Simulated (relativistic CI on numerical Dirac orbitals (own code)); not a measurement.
# Line list: Forbidden lines, Ac⁶¹⁺

These numbers are calculated, not measured: Dirac-Coulomb-Breit CI, separate exchange-only KLI orbitals for each configuration, a model potential for QED, unscaled Slater integrals (own radial code, finite nucleus).

Configuration list (outside the closed core [Ne]): 3s2 3p6 3d10, 3s2 3p6 3d9 4s, 3s2 3p6 3d9 4p, 3s2 3p6 3d9 4d, 3s2 3p5 3d10 4s, 3s2 3p6 3d9 4f, 3s2 3p5 3d10 4p, 3s2 3p6 3d8 4s2, 3s2 3p5 3d10 4d, 3s2 3p6 3d8 4s 4p, 3s 3p6 3d10 4s, 3s2 3p6 3d9 5s, 3s2 3p5 3d10 4f, 3s2 3p6 3d8 4p2, 3s2 3p6 3d8 4s 4d, 3s2 3p6 3d9 5p. Levels of other configurations are missing.

| λ vac (nm) | Lower | Upper | Type | A (s⁻¹) | gf | Branching (%) |
| --- | --- | --- | --- | --- | --- | --- |
| 0.25764 | 3s2 3p6 3d10 1S_0 [1] | 3s2 3p5 3d10 4f 3F_2 [109] | E2 | 1.87e+12 | 9.32e-03 | 6.7 |
| 0.30608 | 3s2 3p6 3d10 1S_0 [1] | 3s2 3p5 3d10 4f 1D_2 [81] | E2 | 2.36e+12 | 1.66e-02 | 38.3 |
| 0.34737 | 3s2 3p6 3d10 1S_0 [1] | 3s2 3p5 3d10 4p 3P_2 [62] | E2 | 1.29e+11 | 1.16e-03 | 2.1 |
| 0.36706 | 3s2 3p6 3d10 1S_0 [1] | 3s2 3p6 3d9 4f 1D°_2 [47] | M2 | 7.62e+09 | 7.69e-05 | 2.4 |
| 0.37321 | 3s2 3p6 3d10 1S_0 [1] | 3s2 3p6 3d9 4d 3D_2 [38] | E2 | 3.89e+10 | 4.06e-04 | 5.6 |
| 0.37936 | 3s2 3p6 3d10 1S_0 [1] | 3s2 3p6 3d9 4d 3F_2 [32] | E2 | 1.05e+11 | 1.13e-03 | 3.3 |
| 0.39201 | 3s2 3p6 3d10 1S_0 [1] | 3s2 3p6 3d9 4d 1D_2 [27] | E2 | 1.14e+11 | 1.31e-03 | 14.8 |
| 0.45428 | 3s2 3p6 3d9 4s 3D_2 [7] | 3s2 3p6 3d8 4s2 3P_0 [149] | E2 | 5.17e+10 | 1.60e-04 | 28.7 |
| 0.45733 | 3s2 3p6 3d9 4s 3D_3 [2] | 3s2 3p6 3d8 4s2 3P_1 [128] | E2 | 2.39e+10 | 2.24e-04 | 22.3 |
| 0.45762 | 3s2 3p6 3d9 4s 3D_3 [2] | 3s2 3p6 3d8 4s2 1G_4 [127] | E2 | 6.54e+09 | 1.85e-04 | 6.2 |
| 0.45805 | 3s2 3p6 3d9 4s 1D_2 [3] | 3s2 3p6 3d8 4s2 1G_4 [127] | E2 | 1.84e+10 | 5.21e-04 | 17.4 |
| 0.45854 | 3s2 3p6 3d9 4s 3D_3 [2] | 3s2 3p6 3d8 4s2 3P_2 [126] | E2 | 2.08e+10 | 3.28e-04 | 19.7 |
| 0.45913 | 3s2 3p6 3d9 4p 3F°_3 [5] | 3s2 3p6 3d8 4s 4p 3H°_5 [141] | E2 | 2.10e+10 | 7.29e-04 | 40.2 |
| 0.45947 | 3s2 3p6 3d9 4s 3D_1 [6] | 3s2 3p6 3d8 4s2 3F_2 [148] | E2 | 1.33e+10 | 2.11e-04 | 8.5 |
| 0.45972 | 3s2 3p6 3d9 4s 3D_2 [7] | 3s2 3p6 3d8 4s2 3F_2 [148] | E2 | 3.58e+10 | 5.67e-04 | 22.9 |
| 0.46069 | 3s2 3p6 3d9 4s 3D_3 [2] | 3s2 3p6 3d8 4s2 3F_3 [124] | E2 | 1.47e+10 | 3.28e-04 | 14.5 |
| 0.46113 | 3s2 3p6 3d9 4s 1D_2 [3] | 3s2 3p6 3d8 4s2 3F_3 [124] | E2 | 1.01e+10 | 2.26e-04 | 10.0 |
| 0.46325 | 3s2 3p6 3d9 4p 3F°_4 [10] | 3s2 3p6 3d8 4s 4p 5G°_5 [188] | E2 | 1.41e+10 | 4.98e-04 | 73.9 |
| 0.46681 | 3s2 3p6 3d10 1S_0 [1] | 3s2 3p6 3d9 4s 3D_2 [7] | E2 | 1.99e+10 | 3.25e-04 | 99.8 |
| 0.48261 | 3s2 3p6 3d9 4s 1D_2 [3] | 3s2 3p6 3d8 4s2 1S_0 [114] | E2 | 4.71e+10 | 1.64e-04 | 56.7 |
| 0.48366 | 3s2 3p6 3d9 4p 3F°_3 [5] | 3s2 3p6 3d8 4s 4p 3P°_1 [125] | E2 | 1.82e+10 | 1.92e-04 | 14.8 |
| 0.48634 | 3s2 3p6 3d9 4s 3D_1 [6] | 3s2 3p6 3d8 4s2 3P_1 [128] | E2 | 2.07e+10 | 2.21e-04 | 19.4 |
| 0.48695 | 3s2 3p6 3d9 4s 3D_2 [7] | 3s2 3p6 3d8 4s2 1G_4 [127] | E2 | 2.34e+10 | 7.48e-04 | 22.1 |
| 0.48735 | 3s2 3p6 3d9 4s 3D_3 [2] | 3s2 3p6 3d8 4s2 1D_2 [113] | E2 | 8.74e+09 | 1.56e-04 | 16.6 |
| 0.48770 | 3s2 3p6 3d9 4s 3D_1 [6] | 3s2 3p6 3d8 4s2 3P_2 [126] | E2 | 1.70e+10 | 3.03e-04 | 16.1 |
| 0.48784 | 3s2 3p6 3d9 4s 1D_2 [3] | 3s2 3p6 3d8 4s2 1D_2 [113] | E2 | 3.65e+10 | 6.51e-04 | 69.1 |
| 0.48799 | 3s2 3p6 3d9 4s 3D_2 [7] | 3s2 3p6 3d8 4s2 3P_2 [126] | E2 | 5.75e+09 | 1.03e-04 | 5.4 |
| 0.48857 | 3s2 3p6 3d9 4p 3P°_2 [4] | 3s2 3p6 3d8 4s 4p 3D°_1 [121] | E2 | 2.68e+10 | 2.88e-04 | 36.3 |
| 0.48878 | 3s2 3p6 3d9 4p 3F°_3 [5] | 3s2 3p6 3d8 4s 4p 3F°_2 [122] | E2 | 2.78e+10 | 4.98e-04 | 36.1 |
| 0.48903 | 3s2 3p6 3d9 4p 3F°_3 [5] | 3s2 3p6 3d8 4s 4p 3D°_3 [120] | E2 | 1.21e+10 | 3.04e-04 | 23.9 |
| 0.48972 | 3s2 3p6 3d9 4s 3D_3 [2] | 3s2 3p6 3d8 4s2 3F_4 [112] | E2 | 3.12e+10 | 1.01e-03 | 63.4 |
| 0.49014 | 3s2 3p6 3d9 4s 3D_1 [6] | 3s2 3p6 3d8 4s2 3F_3 [124] | E2 | 8.87e+09 | 2.24e-04 | 8.7 |
| 0.49021 | 3s2 3p6 3d9 4s 1D_2 [3] | 3s2 3p6 3d8 4s2 3F_4 [112] | E2 | 1.34e+10 | 4.36e-04 | 27.3 |
| 0.49043 | 3s2 3p6 3d9 4s 3D_2 [7] | 3s2 3p6 3d8 4s2 3F_3 [124] | E2 | 1.30e+10 | 3.28e-04 | 12.8 |
| 0.49073 | 3s2 3p6 3d9 4p 3P°_2 [4] | 3s2 3p6 3d8 4s 4p 3D°_3 [119] | E2 | 3.78e+10 | 9.55e-04 | 25.1 |
| 0.49085 | 3s2 3p6 3d9 4p 3P°_2 [4] | 3s2 3p6 3d8 4s 4p 3D°_2 [118] | E2 | 1.69e+10 | 3.06e-04 | 72.9 |
| 0.49097 | 3s2 3p6 3d9 4p 3F°_3 [5] | 3s2 3p6 3d8 4s 4p 3D°_3 [119] | E2 | 5.54e+09 | 1.40e-04 | 3.7 |
| 0.49112 | 3s2 3p6 3d9 4p 3D°_3 [13] | 3s2 3p6 3d8 4s 4p 3F°_4 [156] | E2 | 1.13e+10 | 3.68e-04 | 16.3 |
| 0.49116 | 3s2 3p6 3d9 4p 3F°_3 [5] | 3s2 3p6 3d8 4s 4p 3F°_4 [117] | E2 | 3.36e+10 | 1.09e-03 | 52.6 |
| 0.49152 | 3s2 3p6 3d9 4p 3F°_3 [5] | 3s2 3p6 3d8 4s 4p 3G°_5 [116] | E2 | 3.42e+09 | 1.36e-04 | 10.2 |
| 0.49218 | 3s2 3p6 3d9 4p 3F°_4 [10] | 3s2 3p6 3d8 4s 4p 5F°_5 [151] | E2 | 1.60e+10 | 6.41e-04 | 96.4 |
| 0.49313 | 3s2 3p6 3d9 4p 3F°_4 [10] | 3s2 3p6 3d8 4s 4p 5G°_6 [150] | E2 | 3.40e+09 | 1.61e-04 | 96.7 |
| 0.49335 | 3s2 3p6 3d9 4p 3P°_2 [4] | 3s2 3p6 3d8 4s 4p 5D°_4 [115] | E2 | 5.79e+09 | 1.90e-04 | 20.4 |
| 0.49360 | 3s2 3p6 3d9 4p 3F°_3 [5] | 3s2 3p6 3d8 4s 4p 5D°_4 [115] | E2 | 6.55e+09 | 2.15e-04 | 23.1 |
| 0.49686 | 3s2 3p6 3d10 1S_0 [1] | 3s2 3p6 3d9 4s 1D_2 [3] | E2 | 2.66e+10 | 4.91e-04 | 100.0 |

Terms are leading LS components. Brackets give the number of a level in order of energy, since labels repeat. The list gives strong lines, with weight on those to low levels, among the lowest 200 of 455 levels, so that lines to higher ones, which can be the strongest, are missing. Levels whose partners in the same complex of configurations lie outside the list can be far off, and so can their lines. Rates are taken at the computed energies, electric ones in the length gauge.

At this charge energies of transitions that change n are usually good to better than 1 %, and those within a shell (Δn = 0) to a few per cent.

LS names give the leading component of a level, which can be under half, so a name can repeat, a term be missing and a line seem to break the LS rules.

The run behind this took 1.5 s on one thread (processor not recorded).
